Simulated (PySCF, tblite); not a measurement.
The geometries are computed with GFN2-xTB (gas phase). One conformer each, none proved a minimum here. Atom numbers follow the mapped SMILES.

Task: Order the C–P distances, shortest first.
A. C7–P9 in `[CH2:1]=[CH:2][c:3]1[cH:4][c:5]([SiH3:6])[c:7]([SiH3:8])[p-:9]1` (charge -1) with C1–C2–C3–C4 -1°
B. C2–P4 in `[CH2:1]=[C:2]([CH3:3])[PH2+:4][CH2:5][SiH3:6]` (charge +1) with C1–C2–P4–C5 9°, C2–P4–C5–Si6 75°
C. P7–C8 in `[CH3:1][C:2](=[O:3])[c:4]1[o:5][cH:6][p:7][c:8]1[Cl:9]` with C1–C2–C4–O5 0°

Result: A (1.753 Å), C (1.777 Å), B (1.802 Å).

- 1.753 Å: aromatic, ends: substituted aromatic carbon; phosphorus bonded to 2 C, in a 5-membered ring
- 1.777 Å: aromatic, ends: phosphorus bonded to 2 C; aromatic C–Cl carbon, in a 5-membered ring
- 1.802 Å: drawn single, fully substituted alkene carbon to phosphonium phosphorus

Task: Order the C–C distances, shortest first.
A. C1–C2 in `[CH2:1]=[C:2]([CH3:3])[PH2+:4][CH2:5][SiH3:6]` (charge +1) with C1–C2–P4–C5 9°, C2–P4–C5–Si6 75°
B. C4–C8 in `[CH3:1][C:2](=[O:3])[c:4]1[o:5][cH:6][p:7][c:8]1[Cl:9]` with C1–C2–C4–O5 0°
C. C5–C7 in `[CH2:1]=[CH:2][c:3]1[cH:4][c:5]([SiH3:6])[c:7]([SiH3:8])[p-:9]1` (charge -1) with C1–C2–C3–C4 -1°
D. C3–C4 in `[CH3:1][O:2][CH2:3][CH2:4][S:5][SiH:6]([OH:7])[OH:8]` with C1–O2–C3–C4 74°, O2–C3–C4–S5 177°, C3–C4–S5–Si6 -73°, C4–S5–Si6–O7 -178°, S5–Si6–O7–H 41°

Result: A (1.328 Å), B (1.381 Å), C (1.414 Å), D (1.527 Å).

- 1.328 Å: drawn double, terminal =CH2 carbon to fully substituted alkene carbon
- 1.381 Å: aromatic, substituted aromatic carbon to aromatic C–Cl carbon, in a 5-membered ring
- 1.414 Å: aromatic, both ends substituted aromatic carbon, in a 5-membered ring
- 1.527 Å: drawn single, sp3 carbon bound to oxygen to sp3 carbon bound to sulfur

Time and hardware: 4 timed runs behind this (inputs of 13 to 19 atoms) needed 0.74 to 76 s of wall time each, on one thread of Arm Neoverse V1 or Arm Neoverse V2 (where recorded). Some hosts were shared, so the times are rough.
